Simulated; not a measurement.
Species: the seaborgium ion Sg4+. Configuration: [Xe] 4f14 5d10 5f14 6s1 6p6 6d2 6f1 (not the ground configuration). Method: Dirac Kohn-Sham, PW91, spin-unpolarised, spherical densities, finite nucleus; open shells fill j = l - 1/2 first; Fermi nuclear charge, rms radius 5.97 fm (estimated from 0.836 A^(1/3) + 0.57 fm); computed with a radial shooting solver on a logarithmic mesh with Libxc functionals.

Unscreened Slater integrals over Kohn-Sham orbitals (eV). Large and small components are both included. Empty in this configuration: 6d5/2.

| integral | value |
|---|---|
| F0(6f5/2,6f5/2) | 7.4371 |
| F2(6f5/2,6f5/2) | 4.0278 |
| F4(6f5/2,6f5/2) | 2.6874 |
| F0(6f5/2,6d3/2) | 9.0091 |
| F2(6f5/2,6d3/2) | 3.4891 |
| G1(6f5/2,6d3/2) | 2.9535 |
| G3(6f5/2,6d3/2) | 1.8601 |
| F0(6f5/2,5f7/2) | 9.5621 |
| F2(6f5/2,5f7/2) | 1.4947 |
| F4(6f5/2,5f7/2) | 0.56668 |
| G2(6f5/2,5f7/2) | 0.37290 |
| G4(6f5/2,5f7/2) | 0.29842 |
| G6(6f5/2,5f7/2) | 0.23702 |
| F0(6f5/2,5f5/2) | 9.5754 |
| F2(6f5/2,5f5/2) | 1.4526 |
| F4(6f5/2,5f5/2) | 0.54746 |
| G0(6f5/2,5f5/2) | 0.32234 |
| G2(6f5/2,5f5/2) | 0.36998 |
| G4(6f5/2,5f5/2) | 0.29430 |
| F0(6f5/2,6d5/2) | 8.9478 |
| F2(6f5/2,6d5/2) | 3.6331 |
| F4(6f5/2,6d5/2) | 2.1131 |
| G1(6f5/2,6d5/2) | 3.3022 |
| G3(6f5/2,6d5/2) | 2.0678 |
| G5(6f5/2,6d5/2) | 1.4814 |
| F0(6d3/2,6d3/2) | 13.937 |
| F2(6d3/2,6d3/2) | 7.5798 |
| F0(6d3/2,5f7/2) | 17.022 |
| F2(6d3/2,5f7/2) | 5.6471 |
| G3(6d3/2,5f7/2) | 2.0800 |
| G5(6d3/2,5f7/2) | 1.6354 |
| F0(6d3/2,5f5/2) | 17.082 |
| F2(6d3/2,5f5/2) | 5.5240 |
| G1(6d3/2,5f5/2) | 2.2908 |
| G3(6d3/2,5f5/2) | 1.9517 |
| F0(6d3/2,6d5/2) | 13.616 |
| F2(6d3/2,6d5/2) | 7.3945 |
| G2(6d3/2,6d5/2) | 7.3665 |
| G4(6d3/2,6d5/2) | 4.9930 |
| F0(5f7/2,5f7/2) | 28.634 |
| F2(5f7/2,5f7/2) | 14.469 |
| F4(5f7/2,5f7/2) | 9.5705 |
| F6(5f7/2,5f7/2) | 7.0783 |
| F0(5f7/2,5f5/2) | 28.983 |
| F2(5f7/2,5f5/2) | 14.641 |
| F4(5f7/2,5f5/2) | 9.6866 |
| G2(5f7/2,5f5/2) | 14.607 |
| G4(5f7/2,5f5/2) | 9.6676 |
| G6(5f7/2,5f5/2) | 7.1523 |
| F0(5f7/2,6d5/2) | 16.365 |
| F2(5f7/2,6d5/2) | 5.1763 |
| F4(5f7/2,6d5/2) | 2.6566 |
| G1(5f7/2,6d5/2) | 2.0663 |
| G3(5f7/2,6d5/2) | 1.7833 |
| G5(5f7/2,6d5/2) | 1.4160 |
| F0(5f5/2,5f5/2) | 29.346 |
| F2(5f5/2,5f5/2) | 14.833 |
| F4(5f5/2,5f5/2) | 9.8197 |
| F0(5f5/2,6d5/2) | 16.419 |
| F2(5f5/2,6d5/2) | 5.0584 |
| F4(5f5/2,6d5/2) | 2.5619 |
| G1(5f5/2,6d5/2) | 1.8977 |
| G3(5f5/2,6d5/2) | 1.6710 |
| G5(5f5/2,6d5/2) | 1.3355 |
| F0(6d5/2,6d5/2) | 13.323 |
| F2(6d5/2,6d5/2) | 7.2562 |
| F4(6d5/2,6d5/2) | 4.9170 |

The run behind this took 0.22 s (wall time) on one thread (processor not recorded).
